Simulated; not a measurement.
Question: Species: Cf. Configuration: [Rn] 5f10 7s2 (the NIST ground configuration). All-electron calculation, scalar-relativistic Kohn-Sham, r2SCAN, spin-polarised, spherical densities, finite nucleus; open shells are filled with parallel spins first (spin-orbit coupling, left out, can overturn this in heavy ions); meta-GGA in the generalised Kohn-Sham scheme; Fermi nuclear charge, rms radius 5.84 fm (estimated from 0.836 A^(1/3) + 0.57 fm). Program: a radial shooting solver on a logarithmic mesh with Libxc functionals. Some entries of the table are withheld. Estimate them.

| orbital | occ. | eigenvalue (hartree) | <r> (bohr) | <1/r> (bohr^-1) |
|---|---|---|---|---|
| 1s down | 1 | -4984.393 | 0.01240 | 138.0 |
| 1s up | 1 | -4984.393 | 0.01240 | 138.0 |
| 2s down | 1 | -956.6997 | 0.05198 | 32.60 |
| 2s up | 1 | -956.6996 | 0.05198 | 32.60 |
| 2p up | 3 | -775.9936 | 0.04935 | 26.21 |
| 2p down | 3 | -775.9934 | 0.04935 | 26.21 |
| 3s up | 1 | -246.9659 | 0.1342 | 11.95 |
| 3s down | 1 | -246.9385 | 0.1342 | 11.95 |
| 3p up | 3 | -197.3862 | 0.1400 | 10.17 |
| 3p down | 3 | -197.3572 | 0.1400 | 10.17 |
| 3d up | 5 | -158.3361 | 0.1279 | 9.353 |
| 3d down | 5 | -158.3139 | 0.1279 | 9.353 |
| 4s up | 1 | -65.49635 | 0.2888 | 5.229 |
| 4s down | 1 | -65.48399 | 0.2888 | 5.228 |
| 4p up | 3 | -49.29330 | 0.3136 | 4.527 |
| 4p down | 3 | -49.28592 | 0.3136 | 4.526 |
| 4d up | 5 | -34.34713 | 0.3245 | 4.083 |
| 4d down | 5 | -34.33755 | 0.3245 | 4.082 |
| 4f up | 7 | -19.06940 | 0.3157 | 3.740 |
| 4f down | 7 | -19.04741 | 0.3157 | 3.740 |
| 5s up | 1 | -14.97083 | 0.5921 | 2.390 |
| 5s down | 1 | -14.89679 | 0.5907 | 2.398 |
| 5p up | 3 | -9.85572 | 0.6690 | 2.043 |
| 5p down | 3 | -9.75272 | 0.6673 | 2.051 |
| 5d up | 5 | -4.79540 | 0.7745 | 1.716 |
| 5d down | 5 | -4.67236 | 0.7732 | 1.721 |
| 6s up | 1 | -2.15430 | 1.303 | 1.019 |
| 6s down | 1 | -2.05925 | 1.316 | 1.006 |
| 6p up | 3 | (1) | 1.645 | 0.7868 |
| 6p down | 3 | (2) | 1.672 | 0.7715 |
| 5f up | 7 | -0.20002 | 1.177 | 1.147 |
| 7s up | 1 | -0.15229 | (3) | (4) |
| 7s down | 1 | -0.14523 | (5) | (6) |
| 5f down | 3 | -0.08930 | 1.235 | 1.117 |

Answer: 
(1) 6p up eigenvalue (hartree): -0.94816
(2) 6p down eigenvalue (hartree): -0.88783
(3) 7s up <r> (bohr): 3.945
(4) 7s up <1/r> (bohr^-1): 0.3150
(5) 7s down <r> (bohr): 4.068
(6) 7s down <1/r> (bohr^-1): 0.3052

The calculation behind this took 3.9 s of wall time on one thread (processor not recorded).
